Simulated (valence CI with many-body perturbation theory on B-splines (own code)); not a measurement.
## No97+: calculated level list

Computed by relativistic CI+MBPT: three valence electrons over a frozen Dirac-Fock core [He], radial functions for each j: 11 s, 11 p, 10 d, 8 f, 5 g, 2 h, with the one-electron correlation potential Σ1 (screened to all orders), the two-electron term Σ2, the three-electron term Σ3, Breit, model QED; selected single and double excitations, second order for the rest, scaled by the run's own slope (own B-spline code, finite nucleus).

The last digits are not significant, and no measured levels were compared; by estimate large intervals hold to a few tenths of a per cent, small ones and those within an open d or f shell to about a per cent.

Levels 181 to 195 of 195, with energies above the lowest level, (2s^2 2p1/2) J=1/2. "Leading %" is the weight of the configuration and term that name the level; weights of strongly mixed levels are sums over their largest components and can fall short. In the jj column 3d3/2^4 stands for four electrons in 3d with j = 3/2. Lifetimes count E1, E2, E3, M1 and M2 decay at the calculated energies, and are blank where another channel may lead or the interval is too uncertain; long ones can be off by a factor of two.

```tsv
No.	Configuration	Term	J	E (eV)	Leading %	g	Lifetime	Second component	Leading jj
181	2s2p5f	²F	7/2	36253	31	1.134	1.43 fs	30 % 2s2p5f ⁴D	2s 2p1/2 5f7/2 (100 %)
182	2s2p5g	²H°	9/2	36253	42	0.956	2.42 fs	30 % 2s2p5g ⁴H°	2s 2p1/2 5g7/2 (100 %)
183	2s2p5g	⁴H°	7/2	36253	32	0.901	2.41 fs	31 % 2s2p5g ²G°	2s 2p1/2 5g7/2 (100 %)
184	2s2p5g	²F°	5/2	36253	43	0.777	2.41 fs	42 % 2s2p5g ⁴G°	2s 2p1/2 5g7/2 (100 %)
185	2s2p5f	²D	5/2	36253	42	1.104	1.43 fs	27 % 2s2p5f ²F	2s 2p1/2 5f7/2 (100 %)
186	2s2p5g	²H°	11/2	36280	43	1.125	2.49 fs	29 % 2s2p5g ⁴H°	2s 2p1/2 5g9/2 (100 %)
187	2s2p5g	⁴F°	9/2	36280	32	1.106	2.48 fs	31 % 2s2p5g ²G°	2s 2p1/2 5g9/2 (100 %)
188	2s2p5g	²F°	7/2	36280	42	1.072	2.48 fs	26 % 2s2p5g ²G°	2s 2p1/2 5g9/2 (100 %)
189	2p²5p	²P°	3/2	36576	37	1.323	1.92 fs	18 % 2p²5p ⁴D°	2p1/2^2 5p3/2 (99 %)
190	2p²5d	²D	3/2	36587	44	0.788	1.74 fs	31 % 2p²5d ⁴F	2p1/2^2 5d3/2 (99 %)
191	2p²5d	²D	5/2	36691	38	1.190	721 as	17 % 2p²5d ⁴D	2p1/2^2 5d5/2 (99 %)
192	2p²5f	²F°	5/2	36695	43	0.846	1.39 fs	28 % 2p²5f ⁴G°	2p1/2^2 5f5/2 (99 %)
193	2p²5f	²F°	7/2	36742	39	1.133	1.44 fs	17 % 2p²5f ²G°	2p1/2^2 5f7/2 (99 %)
194	2p²5g	²G	7/2	36743	42	0.878	2.41 fs	27 % 2p²5g ⁴H	2p1/2^2 5g7/2 (99 %)
195	2p²5g	²G	9/2	36770	39	1.101	2.48 fs	17 % 2p²5g ⁴F	2p1/2^2 5g9/2 (99 %)
```

Timing: the run behind this took 98 s of wall time on one thread of Arm Neoverse V1. The host was shared, so the time is rough.
